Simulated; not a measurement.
Cf III, 96 electrons, occupied as [Xe] 4f14 5d10 5f10 6s1 6p6 7s1 (not the ground configuration). All-electron calculation, scalar-relativistic Kohn-Sham, LDA (Slater exchange, Perdew-Zunger correlation), spin-polarised, spherical densities, point nucleus; open shells are filled with parallel spins first (spin-orbit coupling, left out, can overturn this in heavy ions). Program: a radial shooting solver on a logarithmic mesh with Libxc functionals.

Local quantities along the radius. ELF = 1/(1 + alpha^2) is the electron localisation function; alpha = (tau - tau_W)/tau_unif compares the Pauli kinetic energy density with that of the uniform gas (summed over spins). tau is taken from the large components.

```
   r/bohr * ELF (the largest magnitude, 0.999, reaches the edge; | marks zero)
  0.00132 |                                                      *
 0.001804 |                                                      *
 0.002464 |                                                      *
 0.003367 |                                                      *
   0.0046 |                                                      *
 0.006334 |                                                    *
 0.008654 |                                               *
  0.01182 |                                *
  0.01615 |                  *
  0.02206 |                      *
  0.03039 |                                     *
  0.04151 |                                       *
  0.05671 |                        *
  0.07748 |                     *
   0.1067 |                                     *
   0.1458 |                             *
   0.1991 |                  *
    0.272 |                                     *
   0.3717 |                            *
   0.5118 |                  *
   0.6992 |                                   *
   0.9553 |                        *
    1.305 |                        *
    1.783 |                        *
    2.455 |           *
    3.354 |             *
    4.582 |                                 *
     6.26 |                                    *
    8.552 |           *
```

On this mesh the ELF has minima near r = 0.019, 0.067, 0.17, 0.44, 1.1, 2.9 bohr, which separate the shells, and maxima near 0.035 (0.74), 0.12 (0.69), 0.27 (0.70), 0.70 (0.65), 1.5 (0.48), 5.4 (0.70).

Self-consistent cycle (total energy in hartree, residual of the potential): 1: -32908.16521, 2e+01; 2: -32926.08812, 1e+01; 3: -32927.70060, 1e+00; 4: -32926.94485, 8e-01; 5: -32927.05693, 3e-01; 6: -32927.07455, 6e-02; 7: -32927.07636, 8e-03; 8: -32927.07639, 6e-03; 9: -32927.07645, 9e-04; 10: -32927.07645, 4e-04; 11: -32927.07645, 2e-05; 12: -32927.07645, 6e-06; 13: -32927.07645, 1e-07; 14: -32927.07645, 2e-08.

Run time: the calculation behind this took 0.49 s of wall time on one thread of Arm Neoverse N1. The host was shared, so the time is rough.
